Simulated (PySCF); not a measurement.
**MH for M along the alkali metals**

CCSD(T) with triple-zeta basis sets in PySCF, for the lowest determinant that a PBE0 search found; no spin–orbit coupling. De refers to high-spin ground-configuration atoms.

```json
{"M": "Li", "basis": "def2-TZVPP", "reference, frozen orbitals": "RHF, 0", "state (unpaired electrons)": "singlet (closed shell)", "Re (Å)": "1.597", "ωe (cm⁻¹)": "1413", "De (eV)": "2.41"}
{"M": "Na", "basis": "x2c-TZVPPall", "reference, frozen orbitals": "RHF, 1", "state (unpaired electrons)": "singlet (closed shell)", "Re (Å)": "1.877", "ωe (cm⁻¹)": "1177", "De (eV)": "1.89"}
{"M": "K", "basis": "def2-TZVPP", "reference, frozen orbitals": "RHF, 5", "state (unpaired electrons)": "singlet (closed shell)", "Re (Å)": "2.271", "ωe (cm⁻¹)": "981", "De (eV)": "1.69"}
{"M": "Cs", "basis": "def2-TZVPP", "reference, frozen orbitals": "RHF, 0", "state (unpaired electrons)": "singlet (closed shell)", "Re (Å)": "2.505", "ωe (cm⁻¹)": "873", "De (eV)": "1.66"}
{"M": "Fr", "basis": "cc-pVTZ-X2C/cc-pVTZ-DK", "reference, frozen orbitals": "RHF, 34", "state (unpaired electrons)": "singlet (closed shell)", "Re (Å)": "2.524", "ωe (cm⁻¹)": "871", "De (eV)": "1.64"}
```

Question: The row for M = Rb is missing. Estimate Re, ωe and De as the mean of the rows for K and Cs, and compare with the calculation.

Answer: The means are 2.388 Å, 927 cm⁻¹ and 1.67 eV. RHF-CCSD(T) in def2-TZVPP gives RbH as a singlet (closed shell) with Re = 2.407 Å, ωe = 937 cm⁻¹, De = 1.60 eV, so the estimate is off by -1.9 pm, -1 % and +0.08 eV.

The rows differ in basis set, which adds steps of its own.

Correlated steps freeze the inner cores (0 to 34 orbitals); shallow outer-core shells are correlated. Spin–orbit coupling is left out. Where the molecule has an RHF reference, its open-shell atoms are computed with UHF. The CCSD T1 diagnostic is raised in RbH, a sign that a single reference may not be enough there.
